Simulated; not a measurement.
Species: Md4+. Configuration: [Xe] 4f14 5d10 5f13 6p6 (not the ground configuration). Method: Dirac Kohn-Sham, PBEsol, spin-unpolarised, spherical densities, finite nucleus; open shells fill j = l - 1/2 first; Fermi nuclear charge, rms radius 5.89 fm (estimated from 0.836 A^(1/3) + 0.57 fm); computed with a radial shooting solver on a logarithmic mesh with Libxc functionals.

Normalised radial functions P(r) = r R(r) (large component), r in bohr:

```
   r/bohr * 5p3/2, o 5f5/2 (the largest magnitude, 1.33, reaches the edge; | marks zero, & curves that meet)
0.0006697                             &
 0.001032                             &
 0.001602                             &
 0.002487                             &
 0.003862                             o*
 0.005948                             o *
 0.009236                             o   *
  0.01434                             o     *
  0.02227                             o        *
   0.0343                             o       *
  0.05326                             |&
  0.08269                  *          |   o
   0.1284                    *        |        o
   0.1978                             |           &
   0.3071                             |    o      *
   0.4768       *          o          |
   0.7404  *    o                     |
     1.14           o         *       |
    1.771                     o      *|
    2.749                           o *
    4.269                             &
```

5p3/2: eigenvalue -313.48 eV, 3 radial nodes at r = 0.0556, 0.156, 0.364 bohr, <r> = 0.655 bohr, 90 % of the charge inside 0.930 bohr. 5f5/2: eigenvalue -51.859 eV, 1 radial node at r = 0.360 bohr, <r> = 1.00 bohr, 90 % of the charge inside 1.58 bohr.

Run time: the calculation behind this took 0.19 s (wall time) on one thread (processor not recorded).
